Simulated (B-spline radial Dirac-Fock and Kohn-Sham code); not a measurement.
How the binding energies of Es³⁸⁺ add up

System: Es³⁸⁺ in the configuration [Kr] 4d10 4f14 5s1; nuclear rms radius 5.8505 fm (A = 252).

Calculated with an atomic code on a B-spline grid, using Dirac-Fock energy differences between relaxed states, corrected for Breit and QED terms. The model has no electron correlation. Energies are counted from the vacuum level. Subshells whose hole state is unreliable or did not converge are left out.

All terms are in eV, carry their sign (relaxation lowers the binding energy) and add up to the binding energy; ⟨r⟩ is the mean radius of the orbital in the initial state.

| subshell | −ε (Koopmans) | relaxation | Gaunt | retardation | QED | binding energy | ⟨r⟩ (bohr) |
| --- | --- | --- | --- | --- | --- | --- | --- |
| 1s | 140790.3 | -92.19 | -688.34 | 66.91 | -333.93 | 139742.7 | 0.012 |
| 2s | 28304.4 | -48.16 | -87.81 | 7.08 | -58.17 | 28117.4 | 0.050 |
| 2p1/2 | 27389.3 | -53.97 | -146.70 | 13.04 | -6.89 | 27194.8 | 0.040 |
| 2p3/2 | 21829.0 | -46.51 | -89.20 | 22.16 | -8.17 | 21707.3 | 0.051 |
| 3s | 8328.3 | -21.60 | -18.78 | 1.64 | -13.73 | 8275.8 | 0.131 |
| 3p1/2 | 7910.6 | -22.74 | -30.61 | 2.25 | -2.10 | 7857.4 | 0.123 |
| 3p3/2 | 6587.6 | -18.95 | -18.31 | 4.75 | -2.33 | 6552.8 | 0.143 |
| 3d3/2 | 5945.0 | -22.54 | -14.15 | 1.52 | 0.81 | 5910.6 | 0.122 |
| 3d5/2 | 5690.0 | -21.32 | -10.26 | 1.65 | 0.20 | 5660.2 | 0.128 |
| 4p1/2 | 2938.5 | -4.98 | -8.27 | 0.64 | -0.54 | 2925.3 | 0.278 |
| 4p3/2 | 2567.7 | -3.61 | -4.75 | 1.33 | -0.63 | 2560.0 | 0.313 |
| 4d3/2 | 2262.8 | -4.04 | -3.24 | 0.36 | 0.21 | 2256.1 | 0.305 |
| 4d5/2 | 2195.0 | -3.64 | -2.25 | 0.40 | 0.05 | 2189.6 | 0.315 |
| 4f5/2 | 1797.1 | -4.57 | -0.99 | 0.06 | 0.21 | 1791.8 | 0.294 |
| 4f7/2 | 1778.3 | -4.33 | -0.51 | 0.07 | 0.15 | 1773.6 | 0.299 |
| 5s | 1529.9 | -0.48 | -1.86 | 0.19 | -1.31 | 1526.4 | 0.530 |

For the deepest level, K (1s), the Breit terms make up -0.445 % of the binding energy, QED -0.239 % and orbital relaxation -0.066 %.

Spin-orbit splittings: 2p 5487.5 eV, 3p 1304.6 eV, 3d 250.4 eV, 4p 365.3 eV, 4d 66.46 eV, 4f 18.22 eV.

Going to the tabulated ground configuration of the next ion removes an electron from O1 (5s), computed at 1526.4 eV. NIST lists 1530 ± 80 eV as the ionisation energy of this species (theoretical), +3.59 eV from the computed value, within the stated uncertainty.
